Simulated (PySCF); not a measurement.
Magnetic shielding above rings: a mixed set.

NICS is the negative of the GIAO shielding at a point without a nucleus: at the ring centre (0) and 1 Å above and below it (1); zz is the component along the ring normal. Level: GIAO PBE0/pcSseg-1 (PySCF, non-relativistic, gas phase) on the GFN2-xTB geometries, one conformer each. Atom numbers follow the mapped SMILES.

Problem. Order these rings by mean NICS(1)zz, lowest (most negative) first (ppm).
A. ring C2–C3–P4–C5–S10 in `[CH3:1][c:2]1[cH:3][p:4][c:5]([C:6]([CH3:7])([CH3:8])[CH3:9])[s:10]1`
B. ring C4–C5–C6–C7–O8 in `[O:1]=[C:2]=[CH:3][c:4]1[cH:5][cH:6][cH:7][o:8]1`
C. ring C3–C4–O5–C6–C8–O10 in `[N:1]#[C:2][C@@H:3]1[CH2:4][O:5][C@@H:6]([F:7])[C@H:8]([F:9])[O:10]1`
D. ring C2–C3–C4–C5–C9 in `[CH3:1][C@@H:2]1[CH2:3][CH2:4][C@H:5]2[SiH2:6][O:7][SiH2:8][C@@H:9]12`
E. ring C6–C7–C8–C9–S10 in `[CH3:1][C:2]([CH3:3])([CH3:4])[PH:5][c:6]1[cH:7][cH:8][cH:9][s:10]1`
F. ring P3–C4–C5 in `[CH3:1][SiH2:2][P:3]1[CH:4]=[CH:5]1`
G. ring C4–C5–Si6–C7 in `[CH2:1]=[C:2]([CH3:3])[C@@H:4]1[CH2:5][SiH2:6][C@H:7]1[O:8][SiH3:9]`

Solution. E (-26.7), B (-24.2), A (-20.3), F (-13.4), D (-2.4), C (2.8), G (4.0).

| SMILES | ring | NICS(0) | NICS(1) | NICS(1)zz | HOMA | rms pucker (Å) | ring atoms with four or more neighbours |
| --- | --- | --- | --- | --- | --- | --- | --- |
| CC(C)(C)Pc1cccs1 | 5-membered ring with S; formal bonds all aromatic | -12.1 | -11.1 | -26.7 | 0.80 | 0.01 | 0 |
| O=C=Cc1ccco1 | 5-membered ring with O; formal bonds all aromatic | -10.9 | -9.3 | -24.2 | 0.45 | 0.00 | 0 |
| Cc1cpc(C(C)(C)C)s1 | 5-membered ring with P and S; formal bonds all aromatic | -9.4 | -9.8 | -20.3 | 0.71 | 0.00 | 0 |
| C[SiH2]P1C=C1 | 3-membered ring with P; formal bonds 1 double, 2 single | -24.6 | -5.8 | -13.4 | -1.49 | 0.00 | 0 |
| C[C@@H]1CC[C@H]2[SiH2]O[SiH2][C@@H]12 | 5-membered carbocycle; formal bonds all single | -5.3 | -3.8 | -2.4 | – | 0.19 | 5 |
| N#C[C@@H]1CO[C@@H](F)[C@H](F)O1 | 6-membered ring with 2 O; formal bonds all single | -1.0 | -0.7 | 2.8 | – | 0.20 | 4 |
| C=C(C)[C@@H]1C[SiH2][C@H]1O[SiH3] | 4-membered ring with Si; formal bonds all single | 0.0 | -0.8 | 4.0 | – | 0.07 | 4 |

NICS(0) gives another order. The isotropic NICS(1) gives another order. Over the 4 rings with a HOMA value its correlation coefficient with NICS(1)zz is -0.89. HOMA uses Krygowski's 1993 parameters; it is left out where a ring has a four-coordinate atom, a triple bond, no multiple bond or a kind of bond without parameters. NICS(1) and NICS(1)zz are means over the two faces.

Run times: 7 timed runs behind this (PBE0/pcSseg-1 NMR shielding; inputs of 12 to 23 atoms) took 8.9 s to 3.4 min of wall time each (median 64 s), on one thread of various Arm Neoverse and Intel Xeon processors (where recorded). Some hosts were shared, so the times are rough.
